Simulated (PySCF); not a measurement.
Static polarisabilities and like-pair C6 coefficients by linear response at CAM-B3LYP/def2-SVPD (PySCF, frozen core in the response, non-relativistic, gas phase), PBE0-D3(BJ)/def2-SVP geometries, one conformer each; atomic units unless stated. Spin–orbit coupling is left out although an atom past zinc is present.

```tsv
label	species	α	C6
P	`CC(=O)[SiH2]F`	53.9	1190
Q	`CSC/P=C(\C)F`	98.3	3545
R	`[CH3][Al]1[CH2]CC[CH2]1`	84.1	2733
S	`C1C[CH]1[AlH][CH2]C`	86.2	2818
T	`O=[N+]([O-])C1=CC=CC=C1Br`	106.1	4181
U	`C1[CH2][AlH][CH2][C@H]1C`	85.5	2790
```

Problem. Estimate the unlike-pair coefficients by the rule C6(AB) = 2·C6(AA)·C6(BB) / [C6(AA)·αB/αA + C6(BB)·αA/αB], and compare with the geometric mean, for PR, PS, PT, QU, RS, ST, SU and TU.

Solution. 
```csv
pair,combination rule,geometric mean,ratio
PR,1803,1804,1.000
PS,1830,1832,0.999
PT,2228,2231,0.999
QU,3144,3145,1.000
RS,2775,2775,1.000
ST,3433,3433,1.000
SU,2804,2804,1.000
TU,3415,3415,1.000
```

The rule is exact for one-pole polarisabilities and never exceeds the geometric mean; the two meet where both partners have the same effective excitation energy. These unlike-pair values are estimates, not computed integrals.

Cost: 6 timed runs behind this (TDDFT CAM-B3LYP/def2-SVPD; inputs of 10 to 17 atoms) took 95 s to 8.6 min of wall time each (median 5.9 min), on one thread of various Arm Neoverse and Intel Xeon processors. The hosts were shared with other jobs, which can slow a run.
